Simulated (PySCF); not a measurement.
How methods differ on the ionisation energy of Ds¹⁰¹⁺

Ds¹⁰¹⁺ [He] 2s2 2p5 [2p1/2^2 2p3/2^3, M_J = 3/2] → Ds¹⁰²⁺ [He] 2s2 2p4 [2p1/2^2 2p3/2^2, M_J = 2], as a difference of total energies. Calculation: PySCF 2.14, in an even-tempered Gaussian basis (15 s from 120 bohr⁻², ratio 2.4; 14 p from 150 bohr⁻², ratio 2.4; 5 d from 510 bohr⁻², ratio 2.6; 4 f from 760 bohr⁻², ratio 2.6); the two-component X2C-1e Hamiltonian. Correlated levels: nothing frozen; the 18 highest virtual spinors dropped. "Screened" scales the spin-orbit matrix elements by Boettger's factors to mimic the two-electron term; Breit and QED terms are absent.

```csv
method,ionisation energy (eV)
GHF (spin-free),40271.7
GMP2 (spin-free),40273.8
GHF (screened spin-orbit),37993.3
GMP2 (screened spin-orbit),37995.3
```

For this ion Breit and QED terms and the two-electron picture change, all absent here, outweigh the correlation shift from GHF to GMP2.

The spin-free rows relax to the high-spin LS determinant and lack the spin-orbit shift.

The labels give the starting determinants; with spin-orbit coupling the two ends relaxed to ⟨J²⟩ = 3.75, ⟨L²⟩ = 2.18, ⟨S²⟩ = 0.93 and ⟨J²⟩ = 6.00, ⟨L²⟩ = 3.44, ⟨S²⟩ = 1.46.

For comparison: 37900 ± 500 eV (theoretical estimate listed by NIST; NIST Atomic Spectra Database, ionization energies).
